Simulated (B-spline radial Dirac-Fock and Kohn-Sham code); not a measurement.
**What relativity does to the binding energies of Pa**

System: the Pa atom, configuration [Rn] 5f2 6d1 7s2.

Both columns are ΔSCF binding energies of the configuration average from an atomic code on a B-spline grid: non-relativistic Hartree-Fock with a point nucleus, and Dirac-Fock with a finite nucleus and the Coulomb interaction alone, averaged over the two j levels with weights 2j+1.

```tsv
shell	Hartree-Fock (eV)	Dirac-Fock (eV)	shift (eV)	shift (%)
1s	98784.3	113306.5	+14522.24	+14.70
2s	17221.8	21216.3	+3994.46	+23.19
2p	16628.8	17999.2	+1370.41	+8.24
3s	4375.0	5397.7	+1022.73	+23.38
3p	4086.4	4476.1	+389.69	+9.54
3d	3553.1	3521.0	-32.08	-0.90
4s	1128.3	1401.7	+273.34	+24.23
4p	994.8	1092.3	+97.50	+9.80
4d	747.6	733.3	-14.34	-1.92
4f	404.5	366.4	-38.10	-9.42
5s	256.6	318.7	+62.07	+24.19
5p	203.2	220.3	+17.05	+8.39
5d	108.9	101.0	-7.93	-7.28
5f	12.14	4.70	-7.44	-61.31
6s	42.61	53.22	+10.61	+24.91
6p	25.70	26.97	+1.28	+4.97
6d	6.31	4.47	-1.84	-29.14
7s	4.32	5.16	+0.84	+19.48
```

Relativity binds 1s, 2s, 2p, 3s, 3p, 4s, 4p, 5s, 5p, 6s, 6p, 7s more strongly, among those listed most of all 6s in relative terms, and 3d, 4d, 4f, 5d, 5f, 6d more weakly, because the contracted s and p shells screen the nucleus better.

Values without a named source are computed, but for edge energies of neutral atoms, which are taken from tables.
